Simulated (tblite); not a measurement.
Al2Cl4F2, singlet, geometry from GFN2-xTB (such geometries of metal compounds can be far from the true shape); GFN1-xTB (tblite).

The tblite input:
```
$ tblite run mol.xyz --method gfn1 --charge 0 --spin 0 --spin-polarized --json tblite.json --no-restart

# file mol.xyz
8

Al     1.46419259    -0.01042958     0.00597718
Al    -1.46419259     0.01042958    -0.00597718
F      0.00824385     1.15836067     0.00177834
Cl     2.17412559    -0.01837223     1.88856022
Cl     2.18951229    -0.01271037    -1.87074682
F     -0.00824385    -1.15836067    -0.00177834
Cl    -2.18951229     0.01271037     1.87074682
Cl    -2.17412559     0.01837223    -1.88856022
```

What the program printed (banner, timings and long lists left out):

```
xTB calculator
 | screened Coulomb repulsion
 | Coulomb electrostatics
 |  * isotropic Klopman-Ohno-Mataga-Nishimoto electrostatics
 |  * onsite third-order electrostatics
 | DFT-D3(BJ) dispersion correction
 | Interactions (1)
 | [1] spin polarization

halogen bonding energy    0.0000000000000E+00 Eh
repulsion energy          6.6591609967674E-02 Eh
dispersion energy        -5.1624142816410E-03 Eh
interaction energy        0.0000000000000E+00 Eh
number of electrons       4.8000000000000E+01 e
integral cutoff           4.0000000000000E+01 bohr

------------------------------------------------------------
  cycle        total energy    energy error   density error
------------------------------------------------------------
      1     -30.26381223465  -3.0325241E+01   3.6818661E-01
      2     -30.35374548267  -8.9933248E-02   1.9939161E-01
      3     -30.35282591391   9.1956876E-04   5.6732553E-02
      4     -30.34711573824   5.7101757E-03   7.1034608E-02
      5     -30.36392524533  -1.6809507E-02   1.7273028E-02
      6     -30.36516650900  -1.2412637E-03   1.4133956E-03
      7     -30.36517266001  -6.1510077E-06   7.4934944E-04
      8     -30.36517506555  -2.4055437E-06   1.0071749E-04
      9     -30.36517510761  -4.2063963E-08   6.0668593E-06
------------------------------------------------------------

electronic energy        -3.0426604303299E+01 Eh
total energy             -3.0365175107613E+01 Eh

Post processing:
 | Mayer-Wiberg bond orders

[Info] JSON dump of results written to 'tblite.json'
```
